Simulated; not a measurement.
Calculated with an electronic-structure code (gas phase, PBE0-D4/def2-TZVP geometries, no zero-point term in ΔE). CBS: MP2 limit from def2 TZ/QZ plus the TZ coupled-cluster correction, frozen cores. Functionals use def2-TZVPP. Elements past krypton have def2 core potentials. For Sn outer-core shells are correlated without core-valence functions, which leaves a few kJ/mol of doubt a bond. One conformer a species, not always the lowest.

Consider the redistribution: `C=[CH][SnH]([Cl])[Cl]` + `BCO[SiH2][SiH3]` → `B[CH2][SnH]([Cl])[Cl]` + `C=CO[SiH2][SiH3]`.

```
                species  LC-ωPBE energy (Eh)
`C=[CH][SnH]([Cl])[Cl]`          -1213.16302
      `BCO[SiH2][SiH3]`           -722.36943
`B[CH2][SnH]([Cl])[Cl]`          -1200.52642
     `C=CO[SiH2][SiH3]`           -735.02911
```

Task: Work out ΔE.

Result: ΔE = (-1200.52642) + (-735.02911) − (-1213.16302) − (-722.36943) = -0.02308 Eh = -14.5 kcal/mol. CCSD(T)/CBS gives -14.7 kcal/mol.

Largest T1 diagnostic among the species: 0.013.

Leaving LDA and LC-ωPBE aside and taking each functional with its dispersion term where it has one, the values, not all of them listed here, spread over 2.2 kcal/mol, from r2SCAN-D4 to ωB97X-V. LDA lies −1.2 kcal/mol from PBE without D4. In def2-TZVPP, CCSD(T) changes the Hartree–Fock value by −2.2 kcal/mol (the triples alone add −0.5 kcal/mol) and MP2 changes it by −3.4 kcal/mol.

Wall times of runs on species here (9 to 14 atoms): LC-wPBE/def2-TZVPP single point (4 runs), 2.5 to 3.5 s each; r2SCAN-D4/def2-TZVPP single point (4 runs), 4.6 to 7 s each; PBE0-D4/def2-TZVP relaxation (4 runs), 35 to 73 s each; CCSD(T)/def2-TZVPP single point (4 runs), 3.4 to 17 min each. They ran on 4 threads of Arm Neoverse V1 or Arm Neoverse V2 (where recorded). Some hosts were shared, so the times are rough. The program was a development build.
